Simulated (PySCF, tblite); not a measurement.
Isomers of C7H10N2Si. Method: GFN2-xTB as coded in tblite; computed harmonic values from a numerical Hessian at the method's own geometry, unscaled. Against measured fundamentals such values can be off by several per cent, at times by over 20. Modes of hydrogen on silicon can be 10 to 20 % off. One conformer each.

Electronic energies: PBE0/pcSseg-1 single points on the GFN2-xTB geometries (PySCF, gas phase).

| SMILES | electronic energy, lowest = 0 (kJ/mol) |
| --- | --- |
| C#CC[Si@@H]1C[C@H](C#N)CN1 | 143.8 |
| C=CCN([SiH3])C1=C[C@H]1C#N | 328.6 |
| [H]/N=C\C[SiH2]c1cccnc1 | 53.3 |
| C#CCN[Si@H]1C[C@H](C#N)C1 | 246.5 |
| [H]/N=C\c1cccc(N[SiH3])c1 | 0.0 |
| C=Cc1nncc(C)c1[SiH3] | 177.5 |

Question: How do GFN2-xTB zero-point energies change the relative energies?

Answer: 
| SMILES | ZPE (kJ/mol) | of it from modes above 1550 cm⁻¹ | electronic (kJ/mol) | with ZPE, lowest = 0 (kJ/mol) | lowest mode (cm⁻¹) | rings |
| --- | --- | --- | --- | --- | --- | --- |
| [H]/N=C\c1cccc(N[SiH3])c1 | 390.1 | 201.5 | 0.0 | 0.0 | 43 | 1 |
| [H]/N=C\C[SiH2]c1cccnc1 | 394.9 | 202.6 | 53.3 | 58.1 | 14 | 1 |
| C#CC[Si@@H]1C[C@H](C#N)CN1 | 398.0 | 206.1 | 143.8 | 151.6 | 30 | 1 |
| C=Cc1nncc(C)c1[SiH3] | 385.6 | 178.9 | 177.5 | 173.0 | 10 | 1 |
| C#CCN[Si@H]1C[C@H](C#N)C1 | 395.8 | 206.5 | 246.5 | 252.2 | 21 | 1 |
| C=CCN([SiH3])C1=C[C@H]1C#N | 379.5 | 204.7 | 328.6 | 318.0 | 45 | 1 |

The zero-point energies span 18.5 kJ/mol, from `C=CCN([SiH3])C1=C[C@H]1C#N` to `C#CC[Si@@H]1C[C@H](C#N)CN1`. The order is unchanged.

Question: And how do the electronic energies of GFN2-xTB itself compare?

Answer: `[H]/N=C\c1cccc(N[SiH3])c1` 0.0; `[H]/N=C\C[SiH2]c1cccnc1` 140.8; `C#CC[Si@@H]1C[C@H](C#N)CN1` 234.2; `C=Cc1nncc(C)c1[SiH3]` 153.8; `C#CCN[Si@H]1C[C@H](C#N)C1` 303.9; `C=CCN([SiH3])C1=C[C@H]1C#N` 298.2 kJ/mol, lowest = 0. Against the energies above, taken from the same isomer `[H]/N=C\c1cccc(N[SiH3])c1`, the largest difference is 90.4 kJ/mol.

Wall times with 20 atoms in the input, where recorded: PBE0/pcSseg-1 NMR shielding in PySCF (6 runs), 42 s to 3.1 min each. They ran on one thread of various Arm Neoverse and Intel Xeon processors (where recorded). Each time covers all that its run computed. Some hosts were shared, so the times are rough.
